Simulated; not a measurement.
Reactions of CH3Cl3STi (`C[S][Ti]([Cl])([Cl])[Cl]`).

Isolated molecules relaxed with PBE0-D4/def2-TZVP; ΔE leaves out vibrations. CBS: MP2 limit from def2 TZ/QZ plus the TZ coupled-cluster correction, frozen cores. This one scheme is used for every species. Functionals use def2-TZVPP. For Ga, Se, Ti outer-core shells are correlated without core-valence functions, which leaves a few kJ/mol of doubt a bond. Scalar relativity is left out up to krypton. One conformer a species, not always the lowest.

```tsv
reaction	B2PLYP (kJ/mol)	ωB97M-V (kJ/mol)	CCSD(T)/CBS(def2) (kJ/mol)
`C[S][Ti]([Cl])([Cl])[Cl]` + `C[Se][AlH2]` → `C[Se][Ti]([Cl])([Cl])[Cl]` + `C[S][AlH2]`	-2	3	0
`C[S][Ti]([Cl])([Cl])[Cl]` + H₂O → `C[S][Ti]([OH])([Cl])[Cl]` + HCl	22	13	23
`C[S][Ti]([Cl])([Cl])[Cl]` + `C[SeH]` → `C[Se][Ti]([Cl])([Cl])[Cl]` + CH₃SH	-10	-5	-10
`C[S][Ti]([Cl])([Cl])[Cl]` + `CC(N)S` → `[SH][Ti]([Cl])([Cl])[Cl]` + `CSC(C)N`	-12	-14	-10
`C[S][Ti]([Cl])([Cl])[Cl]` + gallium trichloride → titanium tetrachloride + `C[S][Ga]([Cl])[Cl]`	-24	-28	-26
```

Largest T1 diagnostic: 0.026, for `[SH][Ti]([Cl])([Cl])[Cl]`, so its coupled-cluster energy is less sure.

Wall times of runs on species here: PBE0-D4/def2-TZVP vibrational analysis (13 runs), 0.8 s to 3.7 min each. They ran on 2 to 8 threads of various AMD EPYC, Arm Neoverse and Intel Xeon processors (where recorded), plus one NVIDIA H100 GPU for one of the runs. Some shared hosts and GPUs; development build.
